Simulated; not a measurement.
## Which is lower?

Two relaxed structures of C₂H₃BN, doublet (PBE0-D4/def2-TZVP; forces vanish, vibrations not checked).

A:

```json
{"atom": "B1", "x (Å)": "0.1513", "y (Å)": "-1.5460", "z (Å)": "-0.9201"}
{"atom": "C2", "x (Å)": "-0.1343", "y (Å)": "-0.2771", "z (Å)": "-0.2198"}
{"atom": "C3", "x (Å)": "1.1225", "y (Å)": "-0.8185", "z (Å)": "-0.1328"}
{"atom": "N4", "x (Å)": "-0.8444", "y (Å)": "0.7664", "z (Å)": "0.1945"}
{"atom": "H5", "x (Å)": "-1.8071", "y (Å)": "0.8639", "z (Å)": "-0.0717"}
{"atom": "H6", "x (Å)": "-0.4446", "y (Å)": "1.4796", "z (Å)": "0.7790"}
{"atom": "H7", "x (Å)": "2.0694", "y (Å)": "-0.5876", "z (Å)": "0.3342"}
```

B:

| atom | x (Å) | y (Å) | z (Å) |
| --- | --- | --- | --- |
| B1 | -1.0011 | 0.8654 | 0.2026 |
| C2 | 0.0121 | -0.1860 | -0.1276 |
| C3 | 1.2967 | -0.8786 | -0.1187 |
| N4 | 0.2509 | -1.3359 | -0.8070 |
| H5 | -2.1037 | 0.7861 | -0.2526 |
| H6 | -0.6739 | 1.7614 | 0.9184 |
| H7 | -0.0668 | -2.0773 | -1.4172 |

Basis: def2-TZVPP; cores frozen in the correlated methods; orbitals are unrestricted. B3LYP uses VWN-RPA correlation.

(1) Which structure is lower at CCSD(T), and by how much? (Judge from chemistry; the value comes from the calculation.)

The T1 diagnostic stays at or below 0.019. ⟨S²⟩ of the unrestricted Hartree–Fock references: 0.76 to 0.78 (a pure state has 0.75).

Results:

(1) Computed: A, by 181.0 kJ/mol (electronic energy, against the other). By their contacts, A is C₂H₃BN ([NH2][C]1[B][CH]1) and B is C₂H₃BN ([BH2][C]1[C][NH]1).

All methods give the same order:

```tsv
method	E(B) − E(A) (kJ/mol)
PBE-D4	193.4
r2SCAN-D4	198.8
PBE0-D4	196.5
B3LYP-D4	179.7
wB97M-V	172.3
HF	168.4
MP2	210.4
CCSD	178.3
CCSD(T)	181.0
```

Labels in which every atom is bracketed show which atoms are joined, not bond orders.

For scale, one of the runs: CCSD(T)/def2-TZVPP, 166 basis functions, launched by `dft run in.yaml --threads 2 --pin off --events-out ev --progress --plain --max-ram 4352MiB`. Time: 75 s of wall clock on 2 CPU threads of an Arm Neoverse V2; the host was shared. Peak host memory: 3.4 GiB.
